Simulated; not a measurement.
Results at the PBE0-D4/def2-TZVP geometry: size of the dipole moment (PBE/def2-TZVPP) 1.12 D; HOMO energy (B3LYP/def2-TZVPP) -7.03 eV; HOMO–LUMO gap (PBE/def2-TZVPP) 4.09 eV.

Each molecule was computed in one conformer, which needn't be the lowest.

Question: Which molecule gave them?
A. `CC[N](C)[AlH2]`
B. `NCC[CH2][AlH2]`
C. `CCC(O)(F)F`
D. `BBO[SiH](C)F`

Answer: B. The others give `BBO[SiH](C)F`: 1.77, -7.61, 3.53; `CCC(O)(F)F`: 0.71, -9.43, 8.14; `CC[N](C)[AlH2]`: 1.39, -6.27, 3.82.

B3LYP here is the variant with VWN-RPA as its local correlation; programs differ in this.

Wall times of runs on species here: PBE0-D4/def2-TZVP vibrational analysis (2 runs), 3 to 3.7 min each. They ran on 4 threads of Arm Neoverse V1 (where recorded). Some shared hosts; development build.
